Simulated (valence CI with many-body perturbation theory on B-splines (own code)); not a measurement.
## Fl¹⁰⁷⁺: calculated level list

Level of theory: valence CI with perturbative core correlation (CI+MBPT): five valence electrons over a frozen Dirac-Fock core [He], a basis of 11 s, 11 p, 10 d, 8 f, 5 g, 2 h functions for each j, with the one-electron correlation potential Σ1 (screened to all orders), the two-electron term Σ2, the three-electron term Σ3, Breit, model QED; selected single and double excitations, second order for the rest, scaled by the run's own slope (own B-spline code, finite nucleus).

The last digits are not significant, and no measured levels were compared; by estimate large intervals hold to a few tenths of a per cent, small ones and those within an open d or f shell to about a per cent. Among the levels kept, up to 5100 cm⁻¹ of a level comes from second order outside the variational space, and about a tenth of that is noise between levels of different J, which matters for small intervals. The start configuration was taken from a lighter ion of the sequence.

Levels 91 to 109 of 109, with energies above the lowest level, (2s^2 2p1/2^2 2p3/2) J=3/2. "Leading %" is the weight of the configuration and term that name the level; weights of strongly mixed levels are sums over their largest components and can fall short. In the jj column 3d3/2^4 stands for four electrons in 3d with j = 3/2.

```csv
No.,Configuration,Term,J,E (eV),Leading %,Second component,g,Leading jj
91,2s2 2p2 6p,2P°,1/2,37146,48,37 % 2s2 2p2 6p 4D°,0.653,2s^2 2p1/2^2 6p1/2 (100 %)
92,2s 2p3 3d,2D°,3/2,37163,31,19 % 2s 2p3 3d 4D°,1.160,2s 2p1/2^2 2p3/2 3d5/2 (100 %)
93,2s 2p3 3d,2P°,1/2,37196,50,22 % 2s 2p3 3d 4D°,0.834,2s 2p1/2^2 2p3/2 3d5/2 (100 %)
94,2s 2p3 3d,2F°,7/2,37293,37,22 % 2s 2p3 3d 4D°,1.145,2s 2p1/2^2 2p3/2 3d5/2 (100 %)
95,2s 2p3 3d,2D°,5/2,37318,42,11 % 2s 2p3 3d 4D°,1.130,2s 2p1/2^2 2p3/2 3d5/2 (100 %)
96,2s 2p3 3d,2P°,3/2,37326,34,17 % 2s 2p3 3d 2D°,1.232,2s 2p1/2^2 2p3/2 3d5/2 (100 %)
97,2s2 2p2 6p,2P°,3/2,37570,37,19 % 2s2 2p2 6p 4D°,1.324,2s^2 2p1/2^2 6p3/2 (100 %)
98,2s2 2p2 6d,2D,3/2,37584,44,31 % 2s2 2p2 6d 4F,0.790,2s^2 2p1/2^2 6d3/2 (100 %)
99,2s2 2p2 6d,2D,5/2,37676,38,17 % 2s2 2p2 6d 4D,1.191,2s^2 2p1/2^2 6d5/2 (100 %)
100,2s2 2p2 6f,2F°,5/2,37682,43,29 % 2s2 2p2 6f 4G°,0.848,2s^2 2p1/2^2 6f5/2 (100 %)
101,2s2 2p2 6f,2F°,7/2,37723,39,17 % 2s2 2p2 6f 2G°,1.134,2s^2 2p1/2^2 6f7/2 (100 %)
102,2s2 2p2 6g,2G,7/2,37723,42,27 % 2s2 2p2 6g 4H,0.880,2s^2 2p1/2^2 6g7/2 (100 %)
103,2s2 2p2 6g,2G,9/2,37747,39,17 % 2s2 2p2 6g 4F,1.103,2s^2 2p1/2^2 6g9/2 (100 %)
104,2s2 2p2 6h,2H°,9/2,37747,42,26 % 2s2 2p2 6h 4I°,0.900,2s^2 2p1/2^2 6h9/2 (100 %)
105,2s2 2p2 6h,2H°,11/2,37762,39,18 % 2s2 2p2 6h 4G°,1.082,2s^2 2p1/2^2 6h11/2 (100 %)
106,2s 2p4,4P,1/2,38025,44,34 % 2s 2p4 2S,1.844,2s 2p3/2^4 (100 %)
107,2s2 2p2 7s,4P,1/2,38538,45,33 % 2s2 2p2 7s 2S,1.993,2s^2 2p1/2^2 7s (100 %)
108,2s2 2p2 7p,2P°,1/2,38550,48,37 % 2s2 2p2 7p 4D°,0.656,2s^2 2p1/2^2 7p1/2 (100 %)
109,2p5,2P°,1/2,38663,100,,0.516,2p1/2 2p3/2^4 (100 %)
```

Run time: a run of the calculation behind this needed 74 s (wall time) on one thread of Arm Neoverse V1. The host was shared with other jobs, which can slow a run.
